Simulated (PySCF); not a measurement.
An unknown is described by computed data only.

Formula: CH5GeN.

* UV, strongest line: among the 10 lowest singlet transitions: S7 at 8.05 eV (154 nm, f = 0.366) [TDDFT wB97X-D/def2-SVPD]
* Triplet: lowest triplet excitation (Tamm–Dancoff): 3.84 eV [TDA wB97X-D/def2-SVPD]
* 13C NMR: chemical shifts (computed TMS as zero) by class: 195.5 (1 C) ppm [GIAO HF/pcSseg-2]
* Valence photoelectron: vertical ionisation energy: 9.78 eV [ΔSCF wB97X-D/def2-SVPD]
* UV, first state: lowest singlet excitation: 4.63 eV (268 nm, f = 0.004) [TDDFT wB97X-D/def2-SVPD]
* Polarisability: 53.1 au [wB97X-D/def2-SVPD]
* 1H NMR: chemical shifts (computed TMS as zero) by class: 11.40 (1 H), 8.92 (1 H), 3.95 (3 H) ppm [GIAO HF/pcSseg-2]
* Rotational structure: rotational constants A, B, C: 36.132, 3.801, 3.593 GHz [PBE0-D3(BJ)/def2-SVP]
* NMR, other nuclei: isotropic shieldings of nuclei other than C and H, by class: -159 (1 N), 1693 (1 Ge) ppm [GIAO HF/pcSseg-2]
* Couplings: largest of the computed one-bond spin–spin couplings (means over like bonds): 13C–1H +155.9, 15N–1H -43.0, 15N–13C +1.9 Hz [B3LYP/pcJ-1 (pcSseg-1 on Ge)]

Gas-phase values; electronic properties from PySCF, density fitting. Levels stand in brackets. Isolated species at its PBE0-D3(BJ)/def2-SVP geometry, gas phase. The calculation is non-relativistic and has no spin–orbit coupling, an omission that weighs most on germanium. Each NMR value is the plain mean over a class of atoms that symmetry, rotation or inversion makes alike.

Question: Propose a structure and show how it fits.

Answer: Numbering: `[H]/[N:1]=[CH:2]/[GeH3:3]`. The one carbon: C=N carbon [C2] (195.5 ppm). Hydrogen classes from least to most shielded: 1 H on a C=N nitrogen, N1 (11.40 ppm), 1 H on a C=N carbon, C2 (8.92 ppm), 3 H on a germanium bonded to C and 3 H, Ge3 (3.95 ppm). The other shieldings belong to: -159 ppm, C=N nitrogen [N1]; 1693 ppm, germanium bonded to C and 3 H [Ge3]. The couplings run between: +155.9 Hz, C=N carbon [C2] and its hydrogen; -43.0 Hz, C=N nitrogen [N1] and its hydrogen; +1.9 Hz, C=N nitrogen [N1] and C=N carbon [C2]. The first electron is taken from the HOMO, whose largest Löwdin shares are 0.48 on the C=N nitrogen, 0.21 on the C=N carbon, 0.11 on the germanium bonded to C and 3 H and 0.08 on the hydrogen on a C=N carbon. The optimised geometry has point group Cs and is an asymmetric top. Structure: `[H]/N=[CH]/[GeH3]`. The assignments are read from this structure; whether some other isomer fits the data as well wasn't checked. NMR values of atoms bound to Ge lack the spin–orbit term that these neighbours bring.

Time and hardware: 4 timed runs behind this (inputs of 8 atoms) needed 6.1 to 11 s of wall time each, on one thread (processor not recorded). For example: HF/pcSseg-2 NMR shielding, 6.1 s; PBE0-D3(BJ)/def2-SVP geometry optimisation, 8.4 s; TDDFT wB97X-D/def2-SVPD, 11 s. The times give a sense of scale, and aren't a controlled comparison.
